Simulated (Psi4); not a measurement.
The Psi4 input:
```
memory 2 GB

molecule {
0 2
O    -1.03300099   -0.39412693   -0.00168439
C    -0.02709385    0.41048045   -0.01284311
O     1.15649400    0.25596664    0.00752085
H    -0.82538098   -1.35760035    0.03036691
}

set {
  basis 6-31g*
  reference uhf
}

energy('ccsd')
print_variables()
```

Problem. What does this run give for the total energy, nuclear repulsion energy, coupled-cluster correlation energy (without the perturbative part), MP2 correlation energy?

Solution. 
```
Property                                                                   Value
------------------------------------------------------------------  ------------
total energy                                                        -188.6028 Eh
nuclear repulsion energy                                              63.4092 Eh
coupled-cluster correlation energy (without the perturbative part)    -0.4792 Eh
MP2 correlation energy                                                -0.4705 Eh
```

These values belong to the state on which the SCF converged, which isn't shown to be the lowest.

Problem. Roughly what does it cost on one core?

Solution. roughly 17 core-seconds.
